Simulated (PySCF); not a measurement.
Isomers C₈H₁₁NSi:

A. `InChI=1S/C8H11NSi/c1-2-4-9-8(3-1)7-5-10-6-7/h1-4,7H,5-6,10H2`
B. `C/C=C(\[SiH3])c1ccccn1`
C. SMILES N#CC(/C=C\C1CC1)=C\[SiH3]
D. `c1cc([C@H]2CC[SiH2]2)ccn1`
E. SMILES C(C#N)C1=C[SiH2][C@H]2C[C@@H]1C2

Spectrum 1. 13C{1H} NMR (computed): δ 172.9 (C), 121.5 (C), 121.2 (CH), 39.7 (CH), 36.7 (CH2), 31.7 (CH2), 16.2 (CH).

Spectrum 2. 13C{1H} NMR (computed): δ 179.2 (C), 153.6 (CH), 142.8 (CH), 125.4 (CH), 125.3 (CH), 45.3 (CH), 19.4 (CH2).

Spectrum 3. 13C{1H} NMR (computed): δ 164.3 (C), 152.7 (CH), 151.3 (CH), 144.9 (C), 142.3 (CH), 125.9 (CH), 120.2 (CH), 23.5 (CH3).

Spectrum 4. 13C{1H} NMR (computed): δ 152.8 (CH), 149.9 (CH), 137.6 (C), 131.6 (CH), 124.8 (C), 14.5 (CH), 12.0 (CH2).

Spectrum 5. 13C{1H} NMR (computed): δ 163.2 (C), 156.0 (CH), 125.0 (CH), 36.2 (CH), 30.9 (CH2), 7.4 (CH2).

PySCF 2.14.0 with density-fitted response routines calculation with GIAO PBE0/pcSseg-1 shieldings and structure optimised with GFN2-xTB; non-relativistic, averaged over atoms made equivalent by symmetry, fast rotation or ring inversion, gas phase, single conformer.

Scale: TMS for 13C (σ = 186.93 ppm) (reference shieldings calculated alike). Shifts are as computed. Against solution values, carbons near 30 ppm lie about +3 ppm off and those near 130 ppm about +5 ppm. Of 1211 compounds with measured shifts, 218 miss one by over three times the rms of a fit or turn the order of signals round; such compounds aren't used in these exercises.

Problem. Which spectrum belongs to which compound?

Solution. 1–E, 2–A, 3–B, 4–C, 5–D.

- Spectrum 1 (E): 7 13C signals; δC 121.5 is a nitrile carbon; δC 121.2 is an alkene CH.
- Spectrum 2 (A): 7 13C signals; δC 153.6 is an aromatic CH next to a ring nitrogen; δC 45.3 is an sp3 CH on an aromatic ring.
- Spectrum 3 (B): 8 13C signals; δC 152.7 is an aromatic CH next to a ring nitrogen; δC 151.3 is an alkene CH.
- Spectrum 4 (C): 7 13C signals; δC 152.8 is an alkene CH; δC 149.9 is an alkene CH.
- Spectrum 5 (D): 6 13C signals; δC 156.0 is an aromatic CH next to a ring nitrogen; δC 30.9 is an sp3 CH2 in a ring.

Cost: 5 timed runs behind this (PBE0/pcSseg-1 NMR shielding; inputs of 21 atoms) took 62 s to 3.4 min of wall time each (median 90 s), on one thread of various Arm Neoverse and Intel Xeon processors. The hosts were shared with other jobs.
